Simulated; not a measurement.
H₃BO₃, charge -1, doublet, at a GFN2-xTB geometry (a state made from the parent by changing its charge; the spin is typed, not shown lowest) (a gas-phase anion, which may not be bound at this level).

The program was given this input:
Input:
```yaml
crystal:
  periodic: [false, false, false]
  atoms:
    - {symbol: O, position_ang: [-1.02710000, -0.97157949, 0.23933156]}
    - {symbol: B, position_ang: [-0.04418287, -0.05777999, -0.49715941]}
    - {symbol: O, position_ang: [-0.33824859, 1.39013744, -0.09636642]}
    - {symbol: O, position_ang: [1.37451978, -0.40656437, -0.03976810]}
    - {symbol: H, position_ang: [-1.57434854, -0.37184719, 0.74838219]}
    - {symbol: H, position_ang: [0.46777879, 1.68845498, 0.32744822]}
    - {symbol: H, position_ang: [1.25411462, -1.12365654, 0.58439034]}
basis:
  gaussian:
    orbitals: def2-TZVPD
hamiltonian:
  xc: b3lyp
total_charge: -1
magnetization: {spin_polarized: true, initial_magnetization: 1}
```

Problem. Estimate the <S^2> that the program with B3LYP/def2-TZVPD returns for this input.

Solution. 0.753

Problem. What is the computed number of basis functions (B3LYP/def2-TZVPD)?

Solution. 184

Problem. What is the computed total energy (B3LYP/def2-TZVPD)?

Solution. -505.079045 Ry

A gas-phase anion may not be bound at this level; its values then depend on the basis.
